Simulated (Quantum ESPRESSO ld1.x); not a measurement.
ld1.x (Quantum ESPRESSO 7.5) input

```
 &input
    zed=102.0,
    iswitch=1,
    rel=1,
    lsd=1,
    dft='SLA-VWN',
    config='[Rn] 5f14 7s0.75 7s0.25',
    prefix='ld1',
    max_out_wfc=37,
    file_charge='ld1.rho',
 /
```

Command: `OMP_NUM_THREADS=1 ld1.x < ld1.in > ld1.out`

It prints:

```
     Program LD1 v.7.5 starts

     --------------------------- All-electron run ----------------------------

     scalar relativistic calculation

     atomic number is102.00
     dft =SLA-VWN   lsd =1 sic =0 latt =0  beta=0.20 tr2=1.0E-14
     Exchange-correlation= SLA-VWN
                           (   1   2   0   0   0   0   0)
     mesh =2155 r(mesh) = 100.18587 a.u. xmin = -8.00 dx = 0.00800
     1 Ry =  13.60569312 eV, c = 137.03599908

     n l     nl                  e(Ry)          e(Ha)          e(eV)
     1 0     1S 1( 1.00)    -11052.1918     -5526.0959   -150372.7294
     2 0     2S 1( 1.00)     -2153.6305     -1076.8153    -29301.6359
     2 1     2P 1( 3.00)     -1709.2598      -854.6299    -23255.6640
     3 0     3S 1( 1.00)      -561.0409      -280.5205     -7633.3510
     3 1     3P 1( 3.00)      -440.7136      -220.3568     -5996.2146
     4 0     4S 1( 1.00)      -151.2448       -75.6224     -2057.7897
     4 1     4P 1( 3.00)      -112.1906       -56.0953     -1526.4305
     3 2     3D 1( 5.00)      -353.8304      -176.9152     -4814.1075
     5 0     5S 1( 1.00)       -35.3692       -17.6846      -481.2219
     5 1     5P 1( 3.00)       -22.7397       -11.3699      -309.3897
     4 2     4D 1( 5.00)       -79.1029       -39.5515     -1076.2504
     6 0     6S 1( 1.00)        -5.2539        -2.6269       -71.4824
     5 2     5D 1( 5.00)       -11.2899        -5.6450      -153.6072
     4 3     4F 1( 7.00)       -46.0458       -23.0229      -626.4844
     6 1     6P 1( 3.00)        -2.4267        -1.2133       -33.0168
     5 3     5F 1( 7.00)        -0.9603        -0.4802       -13.0660
     7 0     7S 1( 0.75)        -0.7560        -0.3780       -10.2864
     7 0     7S 2( 0.25)        -0.7281        -0.3641        -9.9063
     1 0     1S 2( 1.00)    -11052.1914     -5526.0957   -150372.7244
     2 0     2S 2( 1.00)     -2153.6303     -1076.8152    -29301.6333
     2 1     2P 2( 3.00)     -1709.2596      -854.6298    -23255.6619
     3 0     3S 2( 1.00)      -561.0409      -280.5205     -7633.3507
     3 1     3P 2( 3.00)      -440.7136      -220.3568     -5996.2145
     4 0     4S 2( 1.00)      -151.2446       -75.6223     -2057.7879
     4 1     4P 2( 3.00)      -112.1904       -56.0952     -1526.4283
     3 2     3D 2( 5.00)      -353.8303      -176.9152     -4814.1070
     5 0     5S 2( 1.00)       -35.3691       -17.6846      -481.2217
     5 1     5P 2( 3.00)       -22.7397       -11.3698      -309.3893
     4 2     4D 2( 5.00)       -79.1028       -39.5514     -1076.2481
     6 0     6S 2( 1.00)        -5.2525        -2.6262       -71.4634
     5 2     5D 2( 5.00)       -11.2897        -5.6449      -153.6048
     4 3     4F 2( 7.00)       -46.0456       -23.0228      -626.4828
     6 1     6P 2( 3.00)        -2.4215        -1.2108       -32.9466
     5 3     5F 2( 7.00)        -0.9586        -0.4793       -13.0418

     final scf error:  5.4E-15 reached in  24 iterations

     Etot =  -73149.306333 Ry,  -36574.653167 Ha, -995247.014129 eV
     Total magnetization:    0.50 Bohr mag.

     Ekin =   91010.805283 Ry,   45505.402641 Ha, 1238265.087553 eV
     Encl = -189821.729302 Ry,  -94910.864651 Ha,-2582656.196955 eV
     Eh   =   26771.141578 Ry,   13385.570789 Ha,  364239.936856 eV
     Exc  =   -1109.523892 Ry,    -554.761946 Ha,  -15095.841583 eV

     normalization and overlap integrals

     s(1S/1S) =  1.000000  <r> =   0.0116  <r2> =    0.0002  r(max) =   0.0066
     s(1S/2S) = -0.070909
     s(1S/3S) = -0.030641
     s(1S/4S) = -0.015782
     s(1S/5S) = -0.008301
     s(1S/6S) = -0.003680
     s(1S/7S) = -0.001143
     s(2S/2S) =  1.000000  <r> =   0.0486  <r2> =    0.0028  r(max) =   0.0407
     s(2S/3S) = -0.020677
     s(2S/4S) = -0.010109
     s(2S/5S) = -0.005248
     s(2S/6S) = -0.002319
     s(2S/7S) = -0.000720
     s(2P/2P) =  1.000000  <r> =   0.0469  <r2> =    0.0027  r(max) =   0.0361
     s(2P/3P) = -0.014956
     s(2P/4P) = -0.007005
     s(2P/5P) = -0.003495
     s(2P/6P) = -0.001304
     s(3S/3S) =  1.000000  <r> =   0.1259  <r2> =    0.0182  r(max) =   0.1161
     s(3S/4S) = -0.007598
     s(3S/5S) = -0.003775
     s(3S/6S) = -0.001651
     s(3S/7S) = -0.000512
     s(3P/3P) =  1.000000  <r> =   0.1329  <r2> =    0.0205  r(max) =   0.1218
     s(3P/4P) = -0.006060
     s(3P/5P) = -0.002893
     s(3P/6P) = -0.001070
     s(4S/4S) =  1.000000  <r> =   0.2699  <r2> =    0.0822  r(max) =   0.2585
     s(4S/5S) = -0.002831
     s(4S/6S) = -0.001201
     s(4S/7S) = -0.000371
     s(4P/4P) =  1.000000  <r> =   0.2962  <r2> =    0.0995  r(max) =   0.2822
     s(4P/5P) = -0.002230
     s(4P/6P) = -0.000803
     s(3D/3D) =  1.000000  <r> =   0.1216  <r2> =    0.0173  r(max) =   0.1006
     s(3D/4D) = -0.004445
     s(3D/5D) = -0.001900
     s(5S/5S) =  1.000000  <r> =   0.5442  <r2> =    0.3312  r(max) =   0.5226
     s(5S/6S) = -0.000842
     s(5S/7S) = -0.000257
     s(5P/5P) =  1.000000  <r> =   0.6210  <r2> =    0.4330  r(max) =   0.5892
     s(5P/6P) = -0.000553
     s(4D/4D) =  1.000000  <r> =   0.3058  <r2> =    0.1075  r(max) =   0.2845
     s(4D/5D) = -0.001653
     s(6S/6S) =  1.000000  <r> =   1.2030  <r2> =    1.6198  r(max) =   1.0909
     s(6S/7S) = -0.000142
     s(5D/5D) =  1.000000  <r> =   0.7161  <r2> =    0.5826  r(max) =   0.6538
     s(4F/4F) =  1.000000  <r> =   0.2946  <r2> =    0.1006  r(max) =   0.2424
     s(4F/5F) = -0.000888
     s(6P/6P) =  1.000000  <r> =   1.5626  <r2> =    2.7648  r(max) =   1.3540
     s(5F/5F) =  1.000000  <r> =   1.0567  <r2> =    1.3939  r(max) =   0.7859
     s(7S/7S) =  1.000000  <r> =   3.3586  <r2> =   12.6693  r(max) =   2.9184
     s(7S/7S) =  1.000000  <r> =   3.3689  <r2> =   12.7775  r(max) =   2.8951
     s(7S/1S) = -0.001145
     s(7S/2S) = -0.000721
     s(7S/3S) = -0.000513
     s(7S/4S) = -0.000372
     s(7S/5S) = -0.000257
     s(7S/6S) = -0.000142
     s(1S/1S) =  1.000000  <r> =   0.0116  <r2> =    0.0002  r(max) =   0.0066
     s(1S/2S) = -0.070909
     s(1S/3S) = -0.030641
     s(1S/4S) = -0.015782
     s(1S/5S) = -0.008301
     s(1S/6S) = -0.003680
     s(2S/2S) =  1.000000  <r> =   0.0486  <r2> =    0.0028  r(max) =   0.0407
     s(2S/3S) = -0.020677
     s(2S/4S) = -0.010109
     s(2S/5S) = -0.005248
     s(2S/6S) = -0.002319
     s(2P/2P) =  1.000000  <r> =   0.0469  <r2> =    0.0027  r(max) =   0.0361
     s(2P/3P) = -0.014956
     s(2P/4P) = -0.007005
     s(2P/5P) = -0.003495
     s(2P/6P) = -0.001307
     s(3S/3S) =  1.000000  <r> =   0.1259  <r2> =    0.0182  r(max) =   0.1161
     s(3S/4S) = -0.007598
     s(3S/5S) = -0.003775
     s(3S/6S) = -0.001652
     s(3P/3P) =  1.000000  <r> =   0.1329  <r2> =    0.0205  r(max) =   0.1218
     s(3P/4P) = -0.006060
     s(3P/5P) = -0.002893
     s(3P/6P) = -0.001072
     s(4S/4S) =  1.000000  <r> =   0.2699  <r2> =    0.0822  r(max) =   0.2585
     s(4S/5S) = -0.002831
     s(4S/6S) = -0.001202
     s(4P/4P) =  1.000000  <r> =   0.2962  <r2> =    0.0995  r(max) =   0.2822
     s(4P/5P) = -0.002230
     s(4P/6P) = -0.000805
     s(3D/3D) =  1.000000  <r> =   0.1216  <r2> =    0.0173  r(max) =   0.1006
     s(3D/4D) = -0.004445
     s(3D/5D) = -0.001900
     s(5S/5S) =  1.000000  <r> =   0.5442  <r2> =    0.3312  r(max) =   0.5226
     s(5S/6S) = -0.000842
     s(5P/5P) =  1.000000  <r> =   0.6210  <r2> =    0.4330  r(max) =   0.5892
     s(5P/6P) = -0.000555
     s(4D/4D) =  1.000000  <r> =   0.3058  <r2> =    0.1075  r(max) =   0.2845
     s(4D/5D) = -0.001653
     s(6S/6S) =  1.000000  <r> =   1.2026  <r2> =    1.6185  r(max) =   1.0909
     s(5D/5D) =  1.000000  <r> =   0.7160  <r2> =    0.5826  r(max) =   0.6538
     s(4F/4F) =  1.000000  <r> =   0.2946  <r2> =    0.1006  r(max) =   0.2424
     s(4F/5F) = -0.000889
     s(6P/6P) =  1.000000  <r> =   1.5592  <r2> =    2.7510  r(max) =   1.3540
     s(5F/5F) =  1.000000  <r> =   1.0540  <r2> =    1.3838  r(max) =   0.7859

     ------------------------ End of All-electron run ------------------------
```

Run on one thread of a shared host, so times are rough (Intel(R) Xeon(R) Processor @ 2.60GHz): 0.86 s of CPU time, 2.2 s wall, 24 iterations on 2155 mesh points.
